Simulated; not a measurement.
The numbers below are computed, except where a source is named.
Mt, configuration [Rn] 5f14 6d7 7s2 (a chosen configuration; the ground configuration is not known). Code: a radial shooting solver on a logarithmic mesh with Libxc functionals. Model: Dirac Kohn-Sham, PBE, spin-unpolarised, spherical densities, point nucleus; open shells are shared between the two j in proportion to 2j + 1. Some entries of the table are withheld. Estimate them.

orbital,occ.,eigenvalue (hartree),<r^2> (bohr^2),<r> (bohr)
1s1/2,2,-6575.782,0.0001531,0.01026
2s1/2,2,-1318.403,0.002190,0.04220
2p1/2,2,-1275.832,0.001438,0.03314
2p3/2,4,-932.6866,0.002592,0.04605
3s1/2,2,-350.0517,0.01444,0.1116
3p1/2,2,-331.1821,(1),0.1037
3p3/2,4,-248.6906,(2),0.1268
3d3/2,4,-221.8410,(3),0.1082
3d5/2,6,-207.3408,(4),0.1145
4s1/2,2,-98.18684,0.06519,0.2399
4p1/2,2,-89.38387,0.06379,0.2362
4p3/2,4,-66.14744,0.08825,0.2786
4d3/2,4,-53.20367,0.08423,0.2704
4d5/2,6,-49.36428,0.09126,0.2818
4f5/2,6,-32.34695,0.07907,0.2616
4f7/2,8,-31.23092,0.08219,0.2669
5s1/2,2,-24.57903,(5),0.4778
5p1/2,2,-20.78683,0.2680,0.4882
5p3/2,4,-14.29887,0.3689,0.5732
5d3/2,4,-8.98924,0.4234,0.6110
5d5/2,6,-8.06229,0.4604,0.6373
6s1/2,2,-4.12100,(6),0.9987
6p1/2,2,-2.84028,1.308,1.080
5f5/2,6,-1.90696,0.6915,0.7682
5f7/2,8,-1.72661,0.7281,0.7877
6p3/2,4,-1.60486,1.985,1.329
7s1/2,2,-0.30258,8.171,2.681
6d3/2,2.8,-0.26748,4.206,1.889
6d5/2,4.2,-0.18656,5.134,2.075

Answer. 
(1) 3p1/2 <r^2> (bohr^2): 0.01274
(2) 3p3/2 <r^2> (bohr^2): 0.01874
(3) 3d3/2 <r^2> (bohr^2): 0.01375
(4) 3d5/2 <r^2> (bohr^2): 0.01528
(5) 5s1/2 <r^2> (bohr^2): 0.2556
(6) 6s1/2 <r^2> (bohr^2): 1.112

Timing: the calculation behind this took 0.3 s (wall time) on one thread (processor not recorded).
